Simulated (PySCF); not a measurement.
**Telling isomers of C$_{4}$H$_{6}$F$_{3}$OP apart by NMR**

No relativistic terms, no solvent model, one averaged value for each set of equivalent atoms, one conformer. Structure optimised with GFN2-xTB; NMR shieldings at PBE0/pcSseg-1/GIAO; PySCF 2.14.

Scale: ¹H (σref 31.72), ¹³C (σref 186.93) against TMS (reference shieldings calculated alike). Splittings of carbon signals by F and P are missing where no couplings were computed. Where no couplings were computed, multiplicities follow the n + 1 count of equivalent neighbours, and m marks all less simple cases (inequivalent or close neighbours, rings, F or P nearby). Shifts are as computed. Against solution values, carbons near 30 ppm lie about +3 ppm off and those near 130 ppm about +5 ppm. Of 1211 compounds with measured shifts, 218 miss one by over three times the rms of a fit or turn the order of signals round; such compounds aren't used in these exercises.

(1) Tabulate the signals of `O=P1(C(F)(F)F)CCC1`, `CC(=O)P(C)C(F)(F)F` and their relative energies.

(2) What is the quickest way to tell O=P1(C(F)(F)F)CCC1 from CC(=O)P(C)C(F)(F)F?

Results:

(1) 
```json
{"SMILES": "O=P1(C(F)(F)F)CCC1", "carbon types": "1×C 3×CH2", "δC": "131.7, 41.2, 10.5", "δH": "2.89 (m, 2H), 2.89 (m, 2H), 1.92 (m, 1H), 1.69 (m, 1H)", "E rel. (kcal/mol)": "0.0"}
{"SMILES": "CC(=O)P(C)C(F)(F)F", "carbon types": "2×C 2×CH3", "δC": "223.0, 141.7, 35.0, 7.9", "δH": "2.70 (m, 3H), 1.59 (m, 3H)", "E rel. (kcal/mol)": "3.2"}
```

Energies are electronic energies at PBE0/pcSseg-1 on these geometries, without zero-point or thermal terms, each for the one conformer computed, which needn't be the lowest.

(2) Count the carbon signals: 3 against 4. The first has an sp3 CH2 bonded to P at 41.2 ppm, the second a carbonyl carbon (C) at 223.0 ppm. Their most deshielded carbons lie at 131.7 and 223.0 ppm.

Of two timed runs behind this (PBE0/pcSseg-1 NMR shielding; inputs of 15 atoms), the shorter took 61 s of wall time and the longer 85 s, on one thread of Arm Neoverse N1 (where recorded). Some hosts were shared with other jobs, which can slow a run.
